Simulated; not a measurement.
Geometry (Å), basis def2-SVPD:
```xyz
2

In     0.00000     0.00000    -0.30052
F      0.00000     0.00000     1.63614
```

Output of a run of the program:

```
WARN dft: RAYON_NUM_THREADS=1 ignored (pool sized by the plan → 1); use --threads N
Functional definition: HF
integrals: 0.04 GiB planned
647 factors; integrals over basis functions are off by at most 2.4e-4 eV
mean field: 0.15 GiB planned
mean field evaluation 1: about -7834.1610 eV, gradient 5.5e1 eV
mean field evaluation 2: about -7834.2292 eV, gradient 5.4e1 eV
mean field evaluation 4: about -7844.8840 eV, gradient 5.0e0 eV
mean field evaluation 8: about -7845.1682 eV, gradient 1.4e-1 eV
mean field evaluation 16: about -7830.0517 eV, gradient 6.5e1 eV
mean field evaluation 32: about -7843.0935 eV, gradient 1.2e-6 eV
mean field evaluation 64: about -7838.0805 eV, gradient 2.9e0 eV
mean field evaluation 96: about -7840.2121 eV, gradient 1.8e1 eV
mean field evaluation 128: about -7838.0657 eV, gradient 7.6e-2 eV
mean field evaluation 160: about -7830.8333 eV, gradient 2.6e1 eV
mean field evaluation 192: about -7838.1424 eV, gradient 1.6e0 eV
mean field evaluation 224: about -7838.1305 eV, gradient 1.0e-3 eV
mean field evaluation 256: about -7838.0645 eV, gradient 7.4e-2 eV
mean field evaluation 288: about -7837.6241 eV, gradient 1.2e0 eV
mean field evaluation 320: about -7836.9062 eV, gradient 6.5e0 eV
mean field evaluation 352: about -7836.7930 eV, gradient 6.1e0 eV
mean field evaluation 384: about -7841.8356 eV, gradient 2.0e1 eV
mean field evaluation 416: about -7842.7338 eV, gradient 1.0e1 eV
mean field -7845.16918110 eV, -288.3046497588 hartree, gradient 4.7e-6 eV, S^2 0.764783; 4 other end points of the search recorded, 0 dependent functions left out
determinant -7845.16918110 eV, -288.3046497588 hartree, with singles and doubles -7851.35496760 eV, -288.5319732197 hartree
determinant -7843.09345945 eV, -288.2283683951 hartree, with singles and doubles -7848.32586593 eV, -288.4206557866 hartree
10 core orbitals not correlated, not the lowest: weight in the atoms' cores, before any rotation towards them, 0.947 or more for the frozen orbitals, at most 0.046 for the correlated occupied ones
reference -7845.16918110 eV, -288.3046497588 hartree; 5, 4 occupied and 40, 41 virtual orbitals, 647 factors
densities: 0.18 GiB planned
second order -6.18901296 eV of doubles, -0.00000000 eV of singles
coupled cluster: 0.14 GiB planned
cycle   1  -6.17721587 eV  change   -1.2e-1 eV  update   2.6e-2
cycle   2  -6.20049811 eV  change   -2.3e-2 eV  update   7.1e-3
cycle   3  -6.19929276 eV  change    1.2e-3 eV  update   4.6e-3
cycle   4  -6.20115319 eV  change   -1.9e-3 eV  update   1.2e-3
cycle   5  -6.20115435 eV  change   -1.2e-6 eV  update   6.8e-4
cycle   6  -6.20128634 eV  change   -1.3e-4 eV  update   3.2e-4
cycle   7  -6.20129408 eV  change   -7.7e-6 eV  update   1.6e-4
cycle   8  -6.20131162 eV  change   -1.8e-5 eV  update   5.8e-5
cycle   9  -6.20130538 eV  change    6.2e-6 eV  update   2.4e-5
cycle  10  -6.20129883 eV  change    6.6e-6 eV  update   9.7e-6
cycle  11  -6.20129842 eV  change    4.1e-7 eV  update   3.5e-6
cycle  12  -6.20129761 eV  change    8.1e-7 eV  update   1.3e-6
perturbative correction -0.17278741 eV, -0.0063498202 hartree
the calculation of the forces begins
Total energy: -7851.54326612 eV, -288.5388930628 hartree
Atom 0 at    -0.000000    -0.000000    -0.300516 Å, force    -0.000000    -0.000000    -0.136438 eV/Å
Atom 1 at     0.000000     0.000000     1.636142 Å, force     0.000000     0.000000     0.136438 eV/Å
Dipole moment:    -0.000000    -0.000000    -0.920216 e Å
```

Write an input that produces this run.

One answer among several that fit: 
Input:
```yaml
crystal:
  periodic: [false, false, false]
  atoms:
    - {symbol: In, position_ang: [-0.00000000, -0.00000000, -0.30051582]}
    - {symbol: F, position_ang: [0.00000000, 0.00000000, 1.63614168]}
basis:
  gaussian:
    orbitals: def2-SVPD
total_charge: 1
magnetization: {spin_polarized: true, initial_magnetization: 1}
correlation: {method: ccsd_t, electrons: outside_noble_gas}
output: {forces: true}
```
